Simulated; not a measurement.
A made-up structure of CH₃BOS, closed shell:

```
7
angstrom
B -0.7055 0.4915 -0.1883
C 0.6670 -0.0767 0.3588
S 0.2004 -1.5395 -0.5983
O -1.1581 -0.5522 -0.9420
H -1.3072 1.5142 -0.0678
H 0.7293 -0.2514 1.4336
H 0.9245 -2.6737 -0.7958
```

It is relaxed with PBE-D4/def2-SVP and then PBE0-D4/def2-TZVP. Atoms count as bonded within 1.22 times the sum of their covalent radii (H–H: 0.88 Å). The end point is not checked to be a true minimum.

**Question.** Does its bonding change? (A judgement: the text doesn't fix the answer.)

**Answer.** Computed: Yes. Formed: C2–O4; broken: B1–S3, S3–O4.

Where it ends: The first stage lowers the energy by 4.87 eV in 37 steps. It ends as CH₃BOS ([SH][CH]1[BH][O]1):
```xyz
7
angstrom
B -0.7443 0.6950 -0.2510
C 0.0469 -0.5130 0.2116
S 1.2459 -1.2833 -0.8134
O -1.3788 -0.4662 -0.2904
H -0.9562 1.8294 -0.5105
H 0.0771 -0.7980 1.2581
H 1.0599 -2.5518 -0.4043
```

Labels in which every atom is bracketed show which atoms are joined, not bond orders.

For scale, one of the runs: PBE0-D4/def2-TZVP relaxation, 148 basis functions, launched by `dft run in.yaml --threads 2 --pin off --events-out ev --progress --plain --max-ram 4352MiB`. The run took about 25 s on 2 CPU threads of an Arm Neoverse V2 (shared host).
